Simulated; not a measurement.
A set of 12 reactions (redistribution), with CCSD(T)/CBS values in kJ/mol:

```csv
reaction,ΔE
`C[O][Zr]([OH])([Cl])[c]1ccccc1` + `O[AsH][SiH3]` → `[OH][Zr]([OH])([Cl])[c]1ccccc1` + `CO[AsH][SiH3]`,7.9
`[CH3][GaH][GeH2][C]#N` + `CB1CC1` → `[CH3][GaH][B]1CC1` + `[CH3][GeH2][C]#N`,45.3
`[OH][GeH2][CH2][SiH3]` + `[F][GeH2][F]` → `[OH][GeH2][GeH2][F]` + `FC[SiH3]`,167.8
`OC[BH][AlH][SH]` + `CC(C)O[SiH3]` → `C[CH](C)[AlH][SH]` + `OCBO[SiH3]`,-212.1
`[NH2][Mo]([NH2])(=[O])=[S]` + `CC[SiH](C)F` → `[CH3][Mo]([NH2])(=[O])=[S]` + `C[SiH](F)CN`,102.2
`C#[C][Ti]([F])([F])[F]` + `[OH][GeH2][SeH]` → `[F][Ti]([F])([F])[SeH]` + `C#[C][GeH2][OH]`,-21.8
`[SiH3]N[SiH2]S` + `FC1([SiH2]Cl)BC1` → `FC1([SiH2]S)BC1` + `[SiH3]N[SiH2]Cl`,-2.8
`[AlH2][NH][Si]1(Cl)CO1` + `[CH3][AlH][CH3]` → `C[Si]1(Cl)CO1` + `[CH3][AlH][NH][AlH2]`,-35.9
`[F][Al]([SH])[O][SiH3]` + `[CH3][SbH2]` → `[F][AlH][O][SiH3]` + `[CH3][SbH][SH]`,56.3
`C[SiH2][SiH2]F` + `C[S][Al]([CH3])[Cl]` → `C[SiH2][SiH](C)F` + `C[S][AlH][Cl]`,2.4
`[NH2][InH][NH2]` + `C[CH2][In]([NH2])[Cl]` → `C[CH2][InH][NH2]` + `[NH2][In]([NH2])[Cl]`,15.1
`C[Si](C)(F)BF` + `C[SiH3]` → `FB[SiH3]` + `C[Si](C)(C)F`,-18.3
```

Calculated with an electronic-structure code (gas phase, PBE0-D4/def2-TZVP geometries, no zero-point term in ΔE). CCSD(T)/CBS is the MP2 limit (def2-TZVPP, def2-QZVPP) plus CCSD(T) − MP2 in def2-TZVPP, frozen cores. This one scheme is used for every species. Functionals use def2-TZVPP. B3LYP here is the variant with VWN-RPA as its local correlation; programs differ in this. def2 core potentials past Kr. For As, Ga, Ge, In, Mo, Sb, Se, Ti, Zr outer-core shells are correlated without core-valence functions, which leaves a few kJ/mol of doubt a bond. Scalar relativity is left out up to krypton. Each species was taken in one conformer, which may not be the lowest. Close contacts that the SMILES don't draw, and that count in the energies: B···O 1.69 Å in `OC[BH][AlH][SH]`.

**Question.** Give the mean, mean absolute and largest difference (level minus CCSD(T)/CBS, kJ/mol) for: r2SCAN-D4, B3LYP-D4, ωB97X-V, ωB97M-V, B2PLYP, PBE0, B3LYP, HF/def2-TZVPP, MP2/def2-TZVPP, CCSD(T)/def2-TZVPP, SCS-MP2/def2-QZVPP, HF/CBS(def2), MP2/CBS(def2), CCSD/CBS(def2). (Best estimate.)

**Answer.** The calculation gave: 
```tsv
level	mean	mean absolute	largest
r2SCAN-D4	1.4	4.0	-10.0
B3LYP-D4	-0.3	4.2	-20.4
ωB97X-V	0.6	2.8	-10.1
ωB97M-V	0.4	2.5	8.7
B2PLYP	-0.3	3.1	-8.7
PBE0	0.5	4.5	-20.7
B3LYP	-1.2	5.1	-26.0
HF/def2-TZVPP	-1.7	7.1	-40.8
MP2/def2-TZVPP	1.6	3.6	17.4
CCSD(T)/def2-TZVPP	0.7	1.9	7.5
SCS-MP2/def2-QZVPP	0.3	2.7	10.3
HF/CBS(def2)	-1.8	6.9	-42.9
MP2/CBS(def2)	0.9	3.7	15.3
CCSD/CBS(def2)	-0.4	1.8	-8.0
```

The largest T1 diagnostic in the set is 0.025, for `[CH3][Mo]([NH2])(=[O])=[S]` (customary mark 0.02).

CCSD(T)/CBS is a level of theory with its own doubt, and the functionals carry their triple-zeta basis error, so these figures describe this set and don't rank the functionals.

Wall-clock times of runs on species here (5 to 20 atoms): PBE0-D4/def2-TZVPP single point (48 runs), 0.7 to 23 s each on 2 to 4 threads, plus one NVIDIA H100 GPU for 5 of the runs; r2SCAN-D4/def2-TZVPP single point (48 runs), 1.4 to 25 s each on 2 to 4 threads, plus one NVIDIA H100 GPU for 5 of the runs; wB97X-V/def2-TZVPP single point (48 runs), 2.1 to 23 s each on 2 to 4 threads, plus one NVIDIA H100 GPU for 5 of the runs; CCSD(T)/def2-QZVPP single point, 15 s on one NVIDIA H100 GPU, with 2 threads; PBE0-D4/def2-TZVP relaxation (48 runs), 2.9 s to 3.7 min each on 2 to 4 threads, plus one NVIDIA H100 GPU for 6 of the runs; PBE0-D4/def2-TZVP vibrational analysis (34 runs), 18 s to 13 min each on 2 to 4 threads, plus one NVIDIA H100 GPU for one of the runs. They ran on various AMD EPYC, Arm Neoverse and Intel Xeon processors (where recorded). Some hosts and some GPUs were shared, and the program was a development build.
